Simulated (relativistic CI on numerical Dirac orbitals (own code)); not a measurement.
# Line list: Forbidden lines, Es⁴¹⁺

Computed by Dirac-Coulomb-Breit CI, orbitals from a KLI potential per configuration, QED by a radiative potential, unscaled Slater integrals (own radial code, finite nucleus).

Configurations in the expansion (outside the closed core [Ar] 3d10): 4s²4p⁶4d¹⁰4f¹², 4s²4p⁶4d⁹4f¹³, 4s²4p⁶4d¹⁰4f¹¹5s, 4s²4p⁶4d⁸4f¹⁴, 4s²4p⁶4d¹⁰4f¹⁰5s², 4s²4p⁶4d¹⁰4f¹¹5p, 4s²4p⁵4d¹⁰4f¹³, 4s²4p⁶4d¹⁰4f¹⁰5s5p, 4s²4p⁶4d⁹4f¹²5s, 4s4p⁶4d¹⁰4f¹³, 4s²4p⁴4d¹⁰4f¹⁴, 4s²4p⁶4d¹⁰4f¹¹5f, 4s²4p⁶4d⁸4f¹³5s, 4s²4p⁶4d¹⁰4f¹¹6p, 4p⁶4d¹⁰4f¹⁴, 4s4p⁶4d⁹4f¹⁴. Levels of other configurations are missing.

```tsv
λ vac (nm)	Lower	Upper	Type	A (s⁻¹)	E lower (cm⁻¹)	E upper (cm⁻¹)
32.102	4s²4p⁶4d¹⁰4f¹¹5s ⁵D°4 [48]	4s²4p⁶4d¹⁰4f¹¹5s ³F°4 [92]	M1	3.32e+04	2536790	2848292
44.301	4s²4p⁶4d¹⁰4f¹² ³H6 [1]	4s²4p⁶4d¹⁰4f¹² ¹I6 [9]	M1	1.92e+04	0	225727
46.426	4s²4p⁶4d¹⁰4f¹² ³P1 [10]	4s²4p⁶4d¹⁰4f¹² ¹S0 [13]	M1	2.00e+05	243825	459222
48.943	4s²4p⁶4d¹⁰4f¹¹5s ⁵I°8 [14]	4s²4p⁶4d¹⁰4f¹¹5s ³K°8 [35]	M1	4.52e+04	2277374	2481693
50.106	4s²4p⁶4d¹⁰4f¹¹5s ³K°8 [35]	4s²4p⁶4d¹⁰4f¹¹5s ¹L°8 [73]	M1	4.01e+04	2481693	2681269
52.988	4s²4p⁶4d¹⁰4f¹¹5s ⁵G°5 [38]	4s²4p⁶4d¹⁰4f¹¹5s ³F°4 [78]	M1	9.99e+04	2497115	2685837
54.830	4s²4p⁶4d¹⁰4f¹² ³F3 [7]	4s²4p⁶4d¹⁰4f¹² ¹D2 [12]	M1	7.99e+04	164624	347006
56.235	4s²4p⁶4d¹⁰4f¹² ¹D2 [3]	4s²4p⁶4d¹⁰4f¹² ³P1 [10]	M1	3.15e+04	66001	243825
60.508	4s²4p⁶4d¹⁰4f¹¹5s ⁵I°7 [25]	4s²4p⁶4d¹⁰4f¹¹5s ³I°6 [58]	M1	1.39e+05	2421880	2587148
63.107	4s²4p⁶4d¹⁰4f¹¹5s ⁵I°6 [27]	4s²4p⁶4d¹⁰4f¹¹5s ⁵I°5 [59]	M1	1.23e+05	2429640	2588101
63.546	4s²4p⁶4d¹⁰4f¹² ³H5 [4]	4s²4p⁶4d¹⁰4f¹² ³H4 [11]	M1	8.62e+04	142718	300085
66.337	4s²4p⁶4d¹⁰4f¹² ³F4 [2]	4s²4p⁶4d¹⁰4f¹² ³F3 [7]	M1	5.32e+04	13878	164624
68.495	4s²4p⁶4d¹⁰4f¹² ³F4 [2]	4s²4p⁶4d¹⁰4f¹² ¹G4 [6]	M1	3.14e+04	13878	159875
68.714	4s²4p⁶4d¹⁰4f¹² ¹D2 [3]	4s²4p⁶4d¹⁰4f¹² ³P2 [8]	M1	4.18e+04	66001	211532
69.202	4s²4p⁶4d¹⁰4f¹¹5s ⁵I°8 [14]	4s²4p⁶4d¹⁰4f¹¹5s ⁵I°7 [25]	M1	8.58e+04	2277374	2421880
69.531	4s²4p⁶4d¹⁰4f¹¹5s ³L°9 [49]	4s²4p⁶4d¹⁰4f¹¹5s ¹L°8 [73]	M1	3.01e+04	2537448	2681269
70.068	4s²4p⁶4d¹⁰4f¹² ³H6 [1]	4s²4p⁶4d¹⁰4f¹² ³H5 [4]	M1	7.23e+04	0	142718
71.322	4s²4p⁶4d¹⁰4f¹² ¹G4 [6]	4s²4p⁶4d¹⁰4f¹² ³H4 [11]	M1	1.97e+04	159875	300085
73.815	4s²4p⁶4d¹⁰4f¹² ³P2 [8]	4s²4p⁶4d¹⁰4f¹² ¹D2 [12]	M1	3.31e+04	211532	347006
75.451	4s²4p⁶4d¹⁰4f¹¹5s ³I°7 [15]	4s²4p⁶4d¹⁰4f¹¹5s ⁵I°6 [27]	M1	7.99e+04	2297105	2429640
```

Terms are leading LS components. Brackets give the number of a level in order of energy, since labels repeat. The list gives strong lines, with weight on those to low levels, among the lowest 200 of 2843 levels, so that lines to higher ones, which can be the strongest, are missing. Levels whose partners in the same complex of configurations lie outside the list can be far off, and so can their lines. Rates are taken at the computed energies, electric ones in the length gauge.

At this charge energies of transitions that change n are usually good to better than 1 %, and those within a shell (Δn = 0) to a few per cent.

LS names give the leading component of a level, which can be under half, so a name can repeat, a term be missing and a line seem to break the LS rules.

Cost: the run behind this needed 1.8 s of wall time on one thread (processor not recorded).
